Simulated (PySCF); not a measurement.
Vertical ionisation of several complexes

Computed with PySCF 2.14.0, TPSS, def2-SVP on the ligands and scalar-relativistic core potentials on the metal (def2; Stuttgart 1997 for actinides; CRENBL for Ra), no spin-orbit coupling, vacuum. One electron is taken off at the relaxed geometry; the lower of the one or two spin states computed is given. Charges are Mulliken's.

The compounds:

| compound | state | point group | M–first ligand (Å) |
| --- | --- | --- | --- |
| [Pb(CCH)3]+ | singlet | C2v | 2.095 |
| [ReF4]+ | singlet | D2d | 1.797 |
| [BiF4]+ | singlet | Td | 1.998 |
| [Bi(NCO)2]+ | singlet | C2v | 2.078 |
| [OsOF5]+ | singlet | C4v | 1.699 |
| [Bi(SH)4]+ | singlet | S4 | 2.525 |

(1) Order them by vertical ionisation energy, lowest first.
A. [Bi(NCO)2]+
B. [BiF4]+
C. [Pb(CCH)3]+
D. [ReF4]+
E. [OsOF5]+
F. [Bi(SH)4]+

(2) What are the other results?

One start shape was tried for each compound. Distances are means of the shortest metal–ligand contacts. Small gap, closed shell not tested for a spin-broken solution: [ReF4]+. Open shells may have lower solutions than those found. Not shown here to be minima: [Pb(CCH)3]+, [ReF4]+, [BiF4]+, [Bi(NCO)2]+, [OsOF5]+, [Bi(SH)4]+.

Results:

(1) F (13.66 eV), C (14.24 eV), A (14.88 eV), D (17.33 eV), B (20.28 eV), E (20.56 eV).

(2) 
```
   compound  ionisation energy (eV)  −ε(HOMO) (eV)  state after  change of charge on M (e)  spin on M after (e)
[Pb(CCH)3]+                   14.24          11.82      doublet                       0.16                -0.05
    [ReF4]+                   17.33          13.62      doublet                       0.44                 0.93
    [BiF4]+                   20.28          16.83      doublet                       0.19                -0.06
[Bi(NCO)2]+                   14.88          12.20      doublet                       0.30                -0.04
   [OsOF5]+                   20.56          17.17      doublet                       0.08                -0.06
 [Bi(SH)4]+                   13.66          11.31      doublet                       0.02                -0.05
```

Run times: 18 timed runs behind this (inputs of 5 to 10 atoms) took 3.4 s to 2.8 min of wall time each (median 46 s), on 2 threads of Arm Neoverse V1 or Arm Neoverse V2. The hosts were shared with other jobs.
